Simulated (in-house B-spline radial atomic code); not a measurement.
Spin-orbit splittings of orbital energies (j = l + 1/2 less j = l - 1/2) and ratios of mean radii (lower j over upper j) along the 42-electron series, configuration [Kr] 4d6. Computed with a radial B-spline atomic code at the basis-set limit: Dirac-Hartree-Fock, average of the configuration, finite nuclei.

```json
{"ion": "W32+", "Z": "74", "splitting of 4p (eV)": "87.286", "radius ratio of 4p": "0.94931", "splitting of 2p (eV)": "1354.75", "radius ratio of 2p": "0.88958", "splitting of 3p (eV)": "302.12", "radius ratio of 3p": "0.93108"}
{"ion": "Re33+", "Z": "75", "splitting of 4p (eV)": "94.032", "radius ratio of 4p": "0.9479", "splitting of 2p (eV)": "1441.79", "radius ratio of 2p": "0.88625", "splitting of 3p (eV)": "323", "radius ratio of 3p": "0.92908"}
{"ion": "Os34+", "Z": "76", "splitting of 4p (eV)": "101.19", "radius ratio of 4p": "0.94646", "splitting of 2p (eV)": "1533.43", "radius ratio of 2p": "0.88285", "splitting of 3p (eV)": "345.07", "radius ratio of 3p": "0.92703"}
{"ion": "Ir35+", "Z": "77", "splitting of 4p (eV)": "108.78", "radius ratio of 4p": "0.94498", "splitting of 2p (eV)": "1629.89", "radius ratio of 2p": "0.87939", "splitting of 3p (eV)": "368.37", "radius ratio of 3p": "0.92493"}
{"ion": "Pt36+", "Z": "78", "splitting of 4p (eV)": "116.81", "radius ratio of 4p": "0.94347", "splitting of 2p (eV)": "1731.39", "radius ratio of 2p": "0.87586", "splitting of 3p (eV)": "392.97", "radius ratio of 3p": "0.9228"}
{"ion": "Au37+", "Z": "79", "splitting of 4p (eV)": "125.32", "radius ratio of 4p": "0.94193", "splitting of 2p (eV)": "1838.16", "radius ratio of 2p": "0.87226", "splitting of 3p (eV)": "418.92", "radius ratio of 3p": "0.92061"}
{"ion": "Hg38+", "Z": "80", "splitting of 4p (eV)": "134.33", "radius ratio of 4p": "0.94035", "splitting of 2p (eV)": "1950.44", "radius ratio of 2p": "0.86859", "splitting of 3p (eV)": "446.29", "radius ratio of 3p": "0.91838"}
{"ion": "Tl39+", "Z": "81", "splitting of 4p (eV)": "143.86", "radius ratio of 4p": "0.93873", "splitting of 2p (eV)": "2068.48", "radius ratio of 2p": "0.86484", "splitting of 3p (eV)": "475.14", "radius ratio of 3p": "0.9161"}
{"ion": "Pb40+", "Z": "82", "splitting of 4p (eV)": "153.93", "radius ratio of 4p": "0.93707", "splitting of 2p (eV)": "2192.55", "radius ratio of 2p": "0.86102", "splitting of 3p (eV)": "505.56", "radius ratio of 3p": "0.91377"}
{"ion": "Bi41+", "Z": "83", "splitting of 4p (eV)": "164.57", "radius ratio of 4p": "0.93538", "splitting of 2p (eV)": "2322.92", "radius ratio of 2p": "0.85713", "splitting of 3p (eV)": "537.6", "radius ratio of 3p": "0.9114"}
{"ion": "Po42+", "Z": "84", "splitting of 4p (eV)": "175.81", "radius ratio of 4p": "0.93364", "splitting of 2p (eV)": "2459.88", "radius ratio of 2p": "0.85315", "splitting of 3p (eV)": "571.35", "radius ratio of 3p": "0.90896"}
```

Problem. With what power of Z does the column «splitting of 2p (eV)» change over this range?

Solution. A fit of the logarithm of its size against log Z from Z = 74 to 84 has slope 4.71. An unscreened hydrogenic electron would give 4 at low Z; screening and relativity both raise the apparent power.

Cost: 11 timed runs behind this needed 0.33 to 1.2 s of wall time each (median 0.68 s), on one thread (processor not recorded).
